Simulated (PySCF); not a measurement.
All of these have the formula C5H7NO2Si. Method used: TDDFT wB97X-D/def2-SVPD, vertical, gas phase, core orbitals frozen in the response in PySCF. Geometries: GFN2-xTB; one conformer of each isolated species. Triplets are in the Tamm–Dancoff approximation.

A. `C=NC1=CCOC(=O)[SiH2]1`
B. `C1=C(CC(O[SiH2]1)=O)N=C`
C. `C[C@@H]1[SiH2]Oc2conc21`
D. `CO[C@@H](C#N)[SiH2]C=C=O`

Lowest singlet levels (six at most, fewer where fewer were computed) with oscillator strengths:

1. 4.21 eV (f 0.001); 6.64 eV (f 0.018); 6.88 eV (f 0.018); 6.96 eV (f 0.008); 7.06 eV (f 0.005); 7.16 eV (f 0.014); T1 3.93 eV
2. 5.85 eV (f 0.120); 6.20 eV (f 0.003); 6.29 eV (f 0.007); 6.90 eV (f 0.018); 7.04 eV (f 0.049); 7.49 eV (f 0.010); T1 4.13 eV
3. 4.33 eV (f 0.059); 5.59 eV (f 0.031); 5.84 eV (f 0.065); 6.34 eV (f 0.099); 6.70 eV (f 0.197); 6.75 eV (f 0.018); T1 3.35 eV
4. 4.46 eV (f 0.022); 4.70 eV (f 0.006); 5.55 eV (f 0.115); 6.12 eV (f 0.020); 6.39 eV (f 0.017); 6.61 eV (f 0.083); T1 3.55 eV

**Question.** Match each spectrum to its molecule.

**Answer.** 1 = D, 2 = C, 3 = B, 4 = A.
- A: S1 at 4.46 eV, HOMO→LUMO (50%), HOMO→LUMO+1 (29%); Löwdin shares by element: HOMO carbon 48% or more, nitrogen 28% (atoms not listed hold the other 25%); LUMO carbon 53% or more, nitrogen 19% (atoms not listed hold the other 29%); HOMO -8.87 and LUMO 0.54 eV.
- B: S1 at 4.33 eV, HOMO→LUMO (71%), HOMO-1→LUMO (12%); Löwdin shares by element: HOMO carbon 47% or more, nitrogen 23%, oxygen 6% or more (atoms not listed hold the other 24%); LUMO carbon 52% or more, nitrogen 22% (atoms not listed hold the other 26%); HOMO -9.04 and LUMO 0.04 eV.
- C: S1 at 5.85 eV, HOMO→LUMO (87%); Löwdin shares by element: HOMO carbon 47% or more, oxygen 33% (atoms not listed hold the other 20%); LUMO carbon 29% or more, nitrogen 21%, oxygen 12% or more (atoms not listed hold the other 38%); HOMO -8.80 and LUMO 1.26 eV.
- D: S1 at 4.21 eV, HOMO→LUMO (96%); Löwdin shares by element: HOMO carbon 62% or more, oxygen 21% or more, silicon 6%; LUMO carbon 48% or more, oxygen 26% or more, silicon 10% (atoms not listed hold the other 16%); HOMO -9.35 and LUMO 0.55 eV.
A and B have S1 within 0.14 eV of each other; their strongest listed levels stand at 5.55 eV (f 0.115) and 6.70 eV (f 0.197).
B and D have S1 within 0.12 eV of each other; their strongest listed levels stand at 6.70 eV (f 0.197) and 6.64 eV (f 0.018).

Run times: 4 timed runs behind this (TDDFT wB97X-D/def2-SVPD; inputs of 16 atoms) took 70 s to 2.1 min of wall time each, on one thread of Arm Neoverse N1 or Arm Neoverse V2. The hosts were shared, so the times are rough.
